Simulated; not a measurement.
Reaction (ligand exchange at the Si–O bond): `F[SiH2]O[SiH](Cl)Cl` + `O=CO` → `O=CO[SiH2]F` + `O[SiH](Cl)Cl`

Gas-phase electronic energies from the program, PBE0-D4/def2-TZVP geometries. CBS: MP2 limit from def2 TZ/QZ plus the TZ coupled-cluster correction, frozen cores. This one scheme is used for every species. DFT in def2-TZVPP. Each species was taken in one conformer, which may not be the lowest.

(1) Is it downhill or uphill in electronic energy at CCSD(T)/CBS, and by how much? (Best estimate.)

(2) What do these levels give: PBE-D4, ωB97M-V, PBE, HF/def2-TZVPP, SCS-MP2/def2-TZVPP, CCSD/def2-TZVPP? (An estimate is asked.)

Largest T1 diagnostic among the species: 0.016.

## Answers

(1) The calculation gave: Uphill: ΔE = +31.5 kJ/mol.

(2) The calculation gave: PBE-D4 30.5, ωB97M-V 30.7, PBE 28.6, HF/def2-TZVPP 37.3, SCS-MP2/def2-TZVPP 31.8, CCSD/def2-TZVPP 32.5 kJ/mol.

In def2-TZVPP, CCSD(T) changes the Hartree–Fock value by −6.1 kJ/mol (the triples alone add −1.3 kJ/mol) and MP2 changes it by −6.2 kJ/mol.

Wall times of runs on species here: PBE0-D4/def2-TZVP vibrational analysis (2 runs), 51 s to 1.7 min each. They ran on 2 threads of AMD EPYC or Arm Neoverse V2. Shared hosts; development build.
